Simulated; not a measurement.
The numbers below are computed, except where a source is named.
Excited configurations of neutral americium: one electron is placed in a higher orbital outside [Rn] 5f7 7s1. The ground configuration is [Rn] 5f7 7s2. Code: a radial shooting solver on a logarithmic mesh with Libxc functionals. Model: scalar-relativistic Kohn-Sham, PBE, spin-unpolarised, spherical densities, finite nucleus; Fermi nuclear charge, rms radius 5.9048 fm. Excitation = E - E(ground); binding = E(ion) - E, where the ion is the core of charge +1; n* = 1/sqrt(2 binding) in atomic units, and the quantum defect is n - n*.

\begin{tabular}{lrrrrr}
outer orbital & excitation (eV) & binding (eV) & n* & quantum defect & <r> (bohr) \\ \hline
6d & 2.705 & 3.676 & 1.924 & 4.076 & 3.973 \\
6f & 5.455 & 0.926 & 3.832 & 2.168 & 16.89 \\
7p & 3.052 & 3.330 & 2.021 & 4.979 & 5.985 \\
7d & 4.941 & 1.440 & 3.074 & 3.926 & 12.06 \\
7f & 5.733 & 0.648 & 4.582 & 2.418 & 28.51 \\
\end{tabular}

The Delta-SCF ionisation energy is 6.381 eV (NIST Atomic Spectra Database: 5.974 eV, measured). Self-interaction in the functional shifts the binding energies and quantum defects, so they are the method's values and not measured ones. Spin polarisation and multiplet splitting are left out, so open shells lie too high by an amount that depends on their filling. Spin-orbit splitting is averaged out at the scalar-relativistic level.

Beside tabulated values, note that spin-unpolarised runs miss the spin-polarisation part of the exchange energy of open shells, and scalar-relativistic runs lack spin-orbit coupling.

Cost: 7 timed runs behind this needed 0.2 to 0.28 s of wall time each (median 0.21 s), on one thread (processor not recorded).
